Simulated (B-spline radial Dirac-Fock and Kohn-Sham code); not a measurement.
## How the binding energies of Rf⁶⁵⁺ add up

System: the Rf⁶⁵⁺ ion, 1s2 2s2 2p6 3s2 3p6 3d10 4s2 4p6 4d3 (predicted ground configuration); nuclear rms radius 5.9532 fm (A = 267).

Input file task.json (cfg lists n, l and occupation; rrms is the nuclear radius in fm):

```json
{"items": [{
  "Z": 104,
  "q": 65,
  "cfg": [[1, 0, 2], [2, 0, 2], [2, 1, 6], [3, 0, 2], [3, 1, 6], [3, 2, 10], [4, 0, 2], [4, 1, 6], [4, 2, 3]],
  "A": 267,
  "rrms": 5.9532,
  "do": ["binding"]
}]}
```

Run with: `python xray_run.py task.json out`

Level of theory: relaxed Dirac-Fock hole states (ΔSCF) with Breit and QED corrections and a finite nucleus; a radial atomic solver. The model has no electron correlation. Energies are counted from the vacuum level.

All terms are in eV, carry their sign (relaxation lowers the binding energy) and add up to the binding energy; ⟨r⟩ is the mean radius of the orbital in the initial state.

```
subshell  −ε (Koopmans)  relaxation    Gaunt  retardation  self-energy  vacuum polarisation  binding energy  ⟨r⟩ (bohr)
      1s       162062.7      -75.81  -830.23        81.67      -575.01               175.11        160838.4       0.011
      2s        35199.3      -29.91  -111.13         9.37      -103.40                31.16         34995.4       0.046
   2p1/2        34212.9      -36.42  -181.53        14.82       -16.68                 5.83         33998.9       0.037
   2p3/2        27004.8      -27.89  -106.87        27.02        -9.69                -0.83         26886.5       0.049
      3s        12108.5       -7.62   -25.62         2.45       -24.89                 7.65         12060.4       0.120
   3p1/2        11665.4       -8.88   -40.03         2.76        -4.77                 1.61         11616.0       0.112
   3p3/2         9885.9       -6.48   -23.57         6.18        -2.92                -0.27          9858.9       0.132
   3d3/2         9224.4       -8.78   -17.80         1.78         1.27                -0.30          9200.6       0.113
   3d5/2         8893.0       -7.90   -12.95         1.96         0.49                -0.28               ?       0.118
      4s         5684.5       -1.16    -8.71         0.97        -8.23                 2.54          5669.9       0.243
   4p1/2         5471.7       -1.35   -13.07         1.01        -1.56                 0.55          5457.3       0.237
   4p3/2         4873.6       -0.98    -7.79         2.24        -1.00                -0.09          4866.0       0.267
      4d         4518.0       -1.08    -4.70         0.84         0.23                -0.10          4513.2       0.261
```

**Question.** Which binding energy belongs in the row of 3d5/2?

**Answer.** 8874.3 eV, the sum of the terms in that row (to rounding).

For the deepest level, K (1s), the Breit terms make up -0.465 % of the binding energy, QED -0.249 % and orbital relaxation -0.047 %.

Going to the tabulated ground configuration of the next ion removes an electron from N4,5 (4d), computed at 4513.2 eV. NIST lists 4580 ± 30 eV as the ionisation energy of this species (theoretical), +66.84 eV from the computed value. Where a p, d or f shell is open in either ion the computed value averages over both j values and all terms, while the table refers to the lowest levels; that difference holds spin-orbit splitting (largest in heavy or highly charged ions), term energies where several electrons share open shells, and correlation, and it can reach 10 % or more.
